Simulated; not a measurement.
Reaction (formal hydrolysis of a C–C bond): `O=C[CH2][ZnH]` + H₂O → `O[CH2][ZnH]` + `C=O`

Program: an electronic-structure code. Geometries: PBE0-D4/def2-TZVP. ΔE: electronic, gas phase. CBS: MP2 limit from def2 TZ/QZ plus the TZ coupled-cluster correction, frozen cores. This one scheme is used for every species. Functionals use def2-TZVPP. B3LYP here is the variant with VWN-RPA as its local correlation; programs differ in this. Scalar relativity is left out up to krypton. One conformer a species, not always the lowest.

```json
{"species": "`O=C[CH2][ZnH]`", "B3LYP-D4 energy (Eh)": "-1933.33990"}
{"species": "H₂O", "B3LYP-D4 energy (Eh)": "-76.46698"}
{"species": "`O[CH2][ZnH]`", "B3LYP-D4 energy (Eh)": "-1895.19971"}
{"species": "`C=O`", "B3LYP-D4 energy (Eh)": "-114.55645"}
```

Q: Work out ΔE.

A: ΔE = (-1895.19971) + (-114.55645) − (-1933.33990) − (-76.46698) = 0.05072 Eh = +31.8 kcal/mol. CCSD(T)/CBS gives +33.7 kcal/mol.

Largest T1 diagnostic among the species: 0.016.

From PBE to PBE0 (25 % exact exchange), in def2-TZVPP and without D4, ΔE moves by +1.4 kcal/mol. In def2-TZVPP, CCSD(T) changes the Hartree–Fock value by +1.3 kcal/mol (the triples alone add +0.4 kcal/mol) and MP2 by +3.7 kcal/mol.

Wall-clock times of runs on species here (3 to 8 atoms): CCSD(T)/def2-TZVPP single point (2 runs), 0.3 to 1 s each on 2 threads; PBE0-D4/def2-TZVP relaxation (4 runs), 0.8 to 22 s each on 2 to 4 threads. They ran on AMD EPYC 9R45 or Arm Neoverse V1 (where recorded). Some hosts were shared, and the program was a development build.
